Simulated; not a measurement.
Species: Ga11Sb11H28 rod of 4 cages, charge 0, multiplicity 1, gas phase. Level: PBE-D3(BJ)/def2-SVP. def2 core potentials replace the inner electrons of Sb. 1 Ha = 27.2114 eV.

| state (all at the geometry of the parent) | total energy (Ha) |
|---|---|
| parent, N electrons | -23827.48551 |
| N − 1 electrons | -23827.23812 |
| N + 1 electrons | -23827.54542 |

The Kohn–Sham HOMO–LUMO gap of the parent is 2.30 eV, and the atom farthest from the centroid lies 7.8 Å from it.

Work out the vertical ionisation energy, the vertical electron affinity and the fundamental gap. Read what the fundamental gap exceeds the Kohn–Sham gap by as a charging energy e²/C, and give C and the radius of a conducting sphere of that capacitance.

IE = E(N − 1) − E(N) = 0.24739 Ha = 6.73 eV. EA = E(N) − E(N + 1) = 0.05991 Ha = 1.63 eV. Both are measured against an electron at rest far away. Fundamental gap IE − EA = 5.10 eV. The basis has no diffuse functions, which puts the anion too high, so the affinity is too small and the gap too large. Charging energy U = 5.10 − 2.30 = 2.80 eV. C = e²/U = 0.1602 aF·eV / 2.80 eV = 0.057 aF. A sphere has C = 4πε₀R, so R = 14.40 eV·Å / U = 5.1 Å, against 7.8 Å to the farthest nucleus. The reading is a model: it holds as far as a semilocal functional adds the electron as a classical charge, and a dielectric around the species lowers U.
